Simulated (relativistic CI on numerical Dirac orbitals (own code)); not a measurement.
Computed by Dirac-Coulomb-Breit CI, KLI orbitals optimised for each configuration, model QED, unscaled Slater integrals (own radial code, finite nucleus).

The strongest absorption lines from the ground level of an ion, among the configurations computed and to levels below about 819 eV (vacuum wavelength in Å, gf): 32.228 (0.11), 35.178 (1.1), 40.534 (2.1), 47.372 (11), 58.564 (0.7).

(1) Which ion is it?
A. Rf26+
B. Lv38+
C. Ds34+
D. Ds32+

Answers

(1) D. Ds32+ has 78 electrons and the ground level 5s2.5p6.5d10 1S_0; the strongest line goes to 5s2.5p6.5d9.5f 1P°_1. The pattern of lines fixes the number of electrons, and along that sequence the line energies rise steadily with the charge (about as its square where n changes within one kind of shell, about linearly where n is kept but much faster in heavy ions where fine structure, which grows about as Z⁴, sets the gap, and irregularly where shells cross), which fixes Z. Configurations outside the model, such as inner-shell arrays, can give stronger lines. At this charge energies of transitions that change n are usually good to better than 1 %, and those within a shell (Δn = 0) to a few per cent.

LS names give the leading component of a level, which can be under half, so a name can repeat, a term be missing and a line seem to break the LS rules.

Run time: the calculation behind this took 0.65 s on one thread of Intel Xeon 6975P-C (Granite Rapids). The host was shared, so the time is rough.
